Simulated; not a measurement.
Trial structure: ClH5O2Si2, drawn as O[Si](O)([SiH3])Cl.

```xyz
10

O     -1.5527     1.3189     0.0546
Si     1.4430     0.0792     0.1458
O     -1.3274    -1.3713    -0.7148
Cl    -1.1875    -0.7685     2.3393
Si    -0.7652    -0.1721     0.3778
H     -1.2988     1.5419    -0.8763
H      1.7425     0.4981    -1.2313
H      1.9184     1.1033     1.0876
H      2.1113    -1.1995     0.4290
H     -1.0834    -1.0298    -1.6118
```
Charge 0, spin multiplicity 1.

Method: B3LYP (VWN5)/def2-TZVP, restricted as run.

After 9 energy evaluations the energy has fallen by 38.47 kJ/mol and the intended bonds are there. The end point (Cs): first-order saddle, 176i cm⁻¹. The lowest imaginary mode moves mainly H6, H10. The symmetry of the start probably held the run here.
Displaced along the imaginary mode, the structure relaxes by a further 17.52 kJ/mol and now the bonds are those of the previous point (now against before: another conformation, Cl–Si–O–H torsions 29/68° against 172°). The end point (C1): minimum.

Final geometry:
```xyz
10

O     -1.2862     1.4301    -0.2521
Si     1.6630     0.1665     0.1086
O     -1.2379    -1.1030    -1.0567
Cl    -1.3239    -0.7446     1.9270
Si    -0.6683    -0.0473     0.0678
H     -2.2325     1.5208    -0.4043
H      2.1528     0.6469    -1.2055
H      2.0707     1.1182     1.1682
H      2.2588    -1.1623     0.3908
H     -1.3803    -2.0180    -0.7990
```

Another start of this set ends 113.2 kJ/mol lower at this level (O[Si@H](Cl)O[SiH3]; C1). Bonds are judged by distance (1.2 times the sum of covalent radii, 1.32 for bridging hydrogen, 1.5 where pieces are held stiffly; atoms across a flat four-ring of two O, N, S or halogen bridges, and doubly bridged s-block atoms, are not joined).
